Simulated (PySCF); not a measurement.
phenol and phosphinine

A complex built from phenol and phosphinine; neutral, singlet.

Parts: 1 = phenol (Oc1ccccc1), atoms 1–13; 2 = phosphinine (c1ccpcc1), atoms 14–24.

| atom | part | x (Å) | y (Å) | z (Å) |
| --- | --- | --- | --- | --- |
| O1 | 1 | -2.3574 | -0.0018 | -0.0001 |
| C2 | 1 | -0.9961 | -0.0241 | -0.0001 |
| C3 | 1 | -0.3185 | 1.1913 | -0.0003 |
| C4 | 1 | 1.0622 | 1.2086 | 0.0005 |
| C5 | 1 | 1.7804 | 0.0236 | -0.0003 |
| C6 | 1 | 1.1064 | -1.1845 | -0.0003 |
| C7 | 1 | -0.2770 | -1.2130 | 0.0005 |
| H8 | 1 | -2.6995 | -0.9037 | 0.0025 |
| H9 | 1 | -0.8925 | 2.1042 | 0.0001 |
| H10 | 1 | 1.5817 | 2.1552 | 0.0010 |
| H11 | 1 | 2.8595 | 0.0429 | -0.0020 |
| H12 | 1 | 1.6568 | -2.1138 | -0.0010 |
| H13 | 1 | -0.8031 | -2.1594 | 0.0021 |
| C14 | 2 | -1.4287 | -0.0004 | 3.6010 |
| C15 | 2 | -0.7623 | 1.2151 | 3.6002 |
| C16 | 2 | 0.6119 | 1.3277 | 3.5989 |
| P17 | 2 | 1.7283 | 0.0004 | 3.6009 |
| C18 | 2 | 0.6126 | -1.3274 | 3.6000 |
| C19 | 2 | -0.7617 | -1.2154 | 3.5990 |
| H20 | 2 | -2.5094 | -0.0005 | 3.6028 |
| H21 | 2 | -1.3531 | 2.1230 | 3.6004 |
| H22 | 2 | 1.0468 | 2.3201 | 3.5970 |
| H23 | 2 | 1.0477 | -2.3195 | 3.6001 |
| H24 | 2 | -1.3521 | -2.1235 | 3.5968 |

The parts are rigid, face to face. Here part 2 stands at height 3.6 Å (along z), slip 0 Å (along x) and twist 0° (about its own z axis). The slip is then varied.

Method: PBE0-D3(BJ)/def2-SVP interaction energy, counterpoise and uncorrected, gas phase (PySCF 2.14.0). The geometry comes from GFN2-xTB.

Energies in kJ/mol, cluster less frozen parts; CP is counterpoise-corrected.

Results

| slip (Å) | CP | uncorrected | dispersion |
| --- | --- | --- | --- |
| 0 | -11.2 | -17.7 | -21.5 |
| 0.4 | -9.7 | -15.9 | -21.3 |
| 0.8 | -9.9 | -15.8 | -20.8 |
| 1.2 | -11.7 | -17.2 | -19.8 |
| 1.6 | -13.4 | -18.5 | -18.6 |
| 2 | -14.1 | -18.7 | -17.1 |
| 2.6 | -13.1 | -17.0 | -14.5 |
| 3.4 | -10.7 | -13.7 | -10.9 |

The 8 runs took 17 min in all, one thread each of Arm Neoverse N1 on a shared host, launched as `OMP_NUM_THREADS=1 python cluster_run.py task.json out`.
